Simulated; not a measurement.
The numbers below are computed, except where a source is named.
Ionisation of the dubnium ion Db3+, [Rn] 5f14 6d2, to Db4+, [Rn] 5f14 6d1, under several functionals. Scalar-relativistic Kohn-Sham, spin-polarised, spherical densities, finite nucleus; open shells are filled with parallel spins first (spin-orbit coupling, left out, can overturn this in heavy ions); a radial shooting solver on a logarithmic mesh with Libxc functionals.

| functional | E(Db3+) (hartree) | Exc (hartree) | IE (eV) | -e(HOMO) (eV) | <r> HOMO (bohr) | IE error (eV) |
|---|---|---|---|---|---|---|
| LDA (Slater exchange, Perdew-Zunger correlation) | -39427.8079 | -584.1417 | 33.468 | 28.263 | 2.055 | +0.468 |
| AM05 | -39428.9810 | -585.3620 | 33.204 | 28.038 | 2.049 | +0.204 |
| XLYP | -39449.6841 | -605.6972 | 33.123 | 27.897 | 2.068 | +0.123 |
| BLYP | -39447.9668 | -604.0009 | 33.101 | 27.879 | 2.066 | +0.101 |
| revPBE | -39447.2442 | -603.3688 | 33.072 | 27.914 | 2.055 | +0.072 |
| B86b exchange with PBE correlation | -39448.7039 | -604.7764 | 33.202 | 28.028 | 2.058 | +0.202 |

NIST Atomic Spectra Database: 33 eV (theoretical). Closest: revPBE. The Delta-SCF values span 0.40 eV, the total energies 21.88 hartree. The highest occupied level is 6d. Open shells are spherical and high-spin; term and fine-structure splittings are not resolved. Spin-orbit splitting is averaged out at the scalar-relativistic level.

Run times: 12 timed runs behind this took 0.34 to 0.36 s of wall time each (median 0.34 s), on one thread (processor not recorded).
